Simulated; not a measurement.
Reactions of `[F][GeH2][SiH2]Cl`.

Calculated with an electronic-structure code (gas phase, PBE0-D4/def2-TZVP geometries, no zero-point term in ΔE). CCSD(T)/CBS adds triple-zeta CCSD(T) − MP2 to the extrapolated MP2 energy (def2 sets, frozen cores). This one scheme is used for every species. Functionals use def2-TZVPP. B3LYP here is the variant with VWN-RPA as its local correlation; programs differ in this. For Ge outer-core shells are correlated without core-valence functions, which leaves a few kJ/mol of doubt a bond. Scalar relativity is left out up to krypton. One conformer a species, not always the lowest.

```json
{"reaction": "`[F][GeH2][SiH2]Cl` + `CN[SiH2][SiH3]` → `[CH3][GeH2][F]` + `[SiH3][SiH2]N[SiH2]Cl`", "B3LYP-D4 (kJ/mol)": "-142", "PBE0-D4 (kJ/mol)": "-137", "HF/CBS(def2) (kJ/mol)": "-150", "CCSD(T)/CBS(def2) (kJ/mol)": "-154"}
{"reaction": "`[F][GeH2][SiH2]Cl` + `C[SiH2]F` → `C[SiH](F)[SiH2]Cl` + `[F][GeH3]`", "B3LYP-D4 (kJ/mol)": "15", "PBE0-D4 (kJ/mol)": "12", "HF/CBS(def2) (kJ/mol)": "18", "CCSD(T)/CBS(def2) (kJ/mol)": "16"}
{"reaction": "`[F][GeH2][SiH2]Cl` + `NC(N)=O` → `NC(=O)[SiH2]Cl` + `[NH2][GeH2][F]`", "B3LYP-D4 (kJ/mol)": "0", "PBE0-D4 (kJ/mol)": "10", "HF/CBS(def2) (kJ/mol)": "8", "CCSD(T)/CBS(def2) (kJ/mol)": "-8"}
{"reaction": "`[F][GeH2][SiH2]Cl` + `BN[SiH2][SiH3]` → `BN([SiH2][SiH3])[SiH2]Cl` + `[F][GeH3]`", "B3LYP-D4 (kJ/mol)": "-47", "PBE0-D4 (kJ/mol)": "-40", "HF/CBS(def2) (kJ/mol)": "-54", "CCSD(T)/CBS(def2) (kJ/mol)": "-52"}
{"reaction": "`[F][GeH2][SiH2]Cl` → `[F][GeH2][Cl]` + `[SiH2]`", "B3LYP-D4 (kJ/mol)": "254", "PBE0-D4 (kJ/mol)": "273", "HF/CBS(def2) (kJ/mol)": "228", "CCSD(T)/CBS(def2) (kJ/mol)": "258"}
{"reaction": "`[F][GeH2][SiH2]Cl` + CH₃NH₂ → `C[NH][GeH2][F]` + `[SiH3]Cl`", "B3LYP-D4 (kJ/mol)": "-15", "PBE0-D4 (kJ/mol)": "-8", "HF/CBS(def2) (kJ/mol)": "-30", "CCSD(T)/CBS(def2) (kJ/mol)": "-21"}
```

Largest T1 diagnostic: 0.015, for `NC(=O)[SiH2]Cl`.

Wall times of runs on species here (3 to 15 atoms): PBE0-D4/def2-TZVPP single point (17 runs), 0.25 to 8 s each on 2 to 4 threads, plus one NVIDIA H100 GPU for one of the runs; PBE0-D4/def2-TZVP vibrational analysis (15 runs), 0.9 s to 6.3 min each on 2 to 4 threads. They ran on various AMD EPYC, Arm Neoverse and Intel Xeon processors (where recorded). Some hosts and some GPUs were shared, so the times are rough. The program was a development build.
